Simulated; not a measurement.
**Worked example: GeH2(CH3)Br + CHF3S → GeH2(CH3)(SH) + CBrF3**

Gas-phase species: GeH2(CH3)Br, singlet; CHF3S `FC(F)(F)S`, singlet; GeH2(CH3)(SH), singlet; CBrF3 `FC(F)(F)Br`, singlet. The partners trade Br for SH: Ge–Br and C–SH bonds give way to Ge–SH and C–Br.

Shapes, held fixed at every level: PBE0-D4/def2-TZVP. Flexible molecules stand in one conformer, not always the lowest. Programs: an electronic-structure code. The zero-point and thermal change to 298 K, harmonic and unscaled (PBE0-D4/def2-TZVP), is -1.4 kJ/mol.

At CCSD(T)/def2-TZVPP; 1 Eh = 2625.50 kJ/mol:

| species | energy (Eh) |
| --- | --- |
| GeH2(CH3)Br | -4689.399232 |
| CHF3S | -735.591771 |
| GeH2(CH3)(SH) | -2515.006755 |
| CBrF3 | -2909.963939 |

Work out ΔH(298 K) of the reaction at this level.


1. Products less reactants: (-2515.006755) + (-2909.963939) − [(-4689.399232) + (-735.591771)] = 0.020309 Eh = +53.3 kJ/mol.
2. With the thermal change: +53.3 + (-1.4) = +51.9 kJ/mol.

Other levels give +50.8 (r2SCAN-D4/def2-TZVPP) to +68.5 kJ/mol (HF/def2-SVP). No measured value is set beside it here. Relativity is left out for Br, Ge. Outer-core shells of Br, Ge are correlated, in sets that cover them unevenly.

Timing: 19 timed runs behind this (inputs of 5 to 9 atoms) took 1.9 to 91 s of wall time each (median 4 s), on 2 to 4 threads of AMD EPYC 7R13 or Arm Neoverse V2 (where recorded), plus one NVIDIA H100 GPU for one of the runs. Some hosts and some GPUs were shared, and the program was a development build.
